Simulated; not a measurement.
`CO[SiH2]CO`, relaxed with RKS PBE-D4/def2-SVP from a rough embedded geometry. The force threshold is 0.03 eV/Å; the program also tests the step.

Charge 0, multiplicity 1.

Start:

```xyz
13

C     1.409    0.384   -1.368
O     0.103    0.740   -1.097
Si   -0.837   -0.427   -0.391
C    -0.806   -0.403    1.479
O    -0.971    0.820    2.174
H     1.933    1.328   -1.796
H     1.518   -0.391   -2.080
H     1.955    0.200   -0.426
H    -0.461   -1.738   -0.973
H    -2.274   -0.179   -0.845
H    -1.424   -1.144    1.867
H     0.255   -0.733    1.738
H    -0.401    1.542    1.716
```

| step | energy (eV) | largest force (eV/Å) | largest move (Å) |
| --- | --- | --- | --- |
| 1 | -14157.1143 | 3.806 | 0.000 |
| 2 | -14157.6289 | 1.165 | 0.121 |
| 3 | -14157.6949 | 0.184 | 0.096 |
| 4 | -14157.7077 | 0.148 | 0.093 |
| 5 | -14157.7182 | 0.172 | 0.197 |
| 6 | -14157.7221 | 0.102 | 0.058 |
| 7 | -14157.7244 | 0.095 | 0.048 |
| 8 (rejected) | -14157.7229 | 0.085 | 0.063 |
| 9 | -14157.7252 | 0.021 | 0.030 |

End:

```xyz
13

C     1.408    0.521   -1.214
O     0.017    0.701   -1.020
Si   -0.981   -0.529   -0.410
C    -0.681   -0.475    1.468
O    -0.721    0.893    1.872
H     1.826    1.445   -1.664
H     1.629   -0.325   -1.905
H     1.954    0.331   -0.260
H    -0.637   -1.855   -1.046
H    -2.376   -0.104   -0.752
H    -1.471   -1.025    2.023
H     0.286   -0.976    1.734
H    -0.255    1.398    1.174
```

Run time 11 s (4 threads of an Arm Neoverse V2 on a shared host); peak host memory 0.15 GiB.
